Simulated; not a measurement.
A run for the program: U-wB97X-V/cc-pVTZ on BFH4O (SMILES BF.O), a point of a bond scan (R = 1.307 Å).

Input:
```yaml
crystal:
  periodic: [false, false, false]
  atoms:
    - {symbol: B, position_ang: [-0.69712148, 0.24214872, 0.15347662]}
    - {symbol: H, position_ang: [-0.93346097, 0.39114783, 1.32104340]}
    - {symbol: H, position_ang: [-1.54976694, -0.17853158, -0.57952617]}
    - {symbol: F, position_ang: [0.15679436, 1.16836710, -0.40105240]}
    - {symbol: O, position_ang: [0.34632678, -1.19622151, 0.24625223]}
    - {symbol: H, position_ang: [1.39636850, -0.89256706, 0.96195376]}
    - {symbol: H, position_ang: [0.66293638, -1.39759941, -0.64584812]}
basis:
  gaussian:
    orbitals: cc-pVTZ
hamiltonian:
  xc: {name: wB97X-V}
magnetization: {spin_polarized: true, initial_magnetization: 0}
```

It printed:

```
WARN dft: RAYON_NUM_THREADS=1 ignored (pool sized by the plan → 1); use --threads N
Functional definition: wB97X-V
integrals: 0.06 GiB planned
765 factors; their error is unknown
integrals: 0.09 GiB planned
177 factors; integrals over basis functions are off by at most 1.8e-5 eV
mean field: 0.75 GiB planned
mean field evaluation 1: about -5502.2216 eV, gradient 3.0e1 eV
mean field evaluation 2: about -5502.2372 eV, gradient 3.4e1 eV
mean field evaluation 4: about -5505.4416 eV, gradient 1.4e0 eV
mean field evaluation 8: about -5505.4378 eV, gradient 3.3e-2 eV
mean field -5505.43780501 eV, -202.3211076143 hartree, gradient 4.6e-5 eV, S^2 0.000000; 0 other end points of the search recorded, 0 dependent functions left out
reference -5505.43780336 eV, -202.3211075538 hartree; 13, 13 occupied and 133, 133 virtual orbitals, 765 factors
Total energy: -5505.43780336 eV, -202.3211075538 hartree
```

The run converged.

Cost: around 13 core-seconds (rough).
